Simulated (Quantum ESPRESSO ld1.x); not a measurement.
Question: These are the eigenvalues of the occupied orbitals of an atom or ion with whole-number occupations (hartree). All-electron calculation, scalar-relativistic Kohn-Sham, LDA (Slater exchange, VWN5 correlation), spin-polarised, spherical densities, point nucleus. Program: ld1.x of Quantum ESPRESSO 7.5.

orbital  eigenvalue
1s up    -5259.1582
1s down  -5259.1520
2s up    -1022.7161
2s down  -1022.7096
2p up     -821.6715
2p down   -821.6638
3s up     -270.8650
3s down   -270.8177
3p up     -216.1948
3p down   -216.1449
3d up     -175.1926
3d down   -175.1512
4s up      -78.0560
4s down    -78.0185
4p up      -60.2752
4p down    -60.2394
4d up      -44.6652
4d down    -44.6258
4f up      -28.8859
4f down    -28.8340
5s up      -24.0322
5s down    -23.8876
5p up      -18.2628
5p down    -18.0895
5d up      -12.8087
5d down    -12.6126
6s up       -9.2522
6s down     -9.0294
5f up       -7.6169
6p up       -7.4645

Which element is it, and in what charge state? The configuration may be excited. Open shells, if any, are filled with parallel spins first.

Answer: Z = 100, fermium, charge +12: Fm12+ in [Hg] 5f6 6p2. The list shows which subshells hold electrons but not how many an open one holds; the 1s level, -5259.2 hartree, gives Z - s = 102.6 by -(Z - s)^2/2, which with screening and relativity narrows Z to a few neighbours, and the depths of the outer levels then fix element, charge and occupations together.

Cost: the run behind this took 1.1 s on one thread (processor not recorded).
